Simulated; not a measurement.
Problem. Ac54+, 35 electrons, occupied as [Ar] 3d10 4s2 4p5. Method: scalar-relativistic Kohn-Sham, PBEsol, spin-polarised, spherical densities, finite nucleus; open shells are filled with parallel spins first (spin-orbit coupling, left out, can overturn this in heavy ions); Fermi nuclear charge, rms radius 5.6697 fm; computed with a radial shooting solver on a logarithmic mesh with Libxc functionals. Some entries of the table are withheld. Estimate them.

| orbital | occ. | eigenvalue (eV) | <1/r> (bohr^-1) |
|---|---|---|---|
| 1s up | 1 | -109941.5 | 115.6 |
| 1s down | 1 | -109940.1 | 115.6 |
| 2s up | 1 | -22716.59 | 27.27 |
| 2s down | 1 | -22715.78 | 27.27 |
| 2p up | 3 | -19568.42 | 23.18 |
| 2p down | 3 | -19567.24 | 23.18 |
| 3s up | 1 | -7767.373 | 10.24 |
| 3s down | 1 | -7766.216 | 10.24 |
| 3p up | 3 | -6877.591 | 9.083 |
| 3p down | 3 | -6876.288 | 9.083 |
| 3d up | 5 | -6094.099 | 8.458 |
| 3d down | 5 | -6092.881 | 8.459 |
| 4s up | 1 | (1) | 4.972 |
| 4s down | 1 | (2) | 4.973 |
| 4p up | 3 | -3379.348 | (3) |
| 4p down | 2 | -3374.242 | (4) |
| 4d up | 0 | -3067.901 | 4.239 |
| 4d down | 0 | -3063.071 | 4.239 |
| 5s up | 0 | -2164.891 | 2.915 |
| 5s down | 0 | -2162.693 | 2.912 |

Solution. 
(1) 4s up eigenvalue (eV): -3711.049
(2) 4s down eigenvalue (eV): -3705.943
(3) 4p up <1/r> (bohr^-1): 4.531
(4) 4p down <1/r> (bohr^-1): 4.531

Cost: the calculation behind this took 0.14 s of wall time on one thread (processor not recorded).
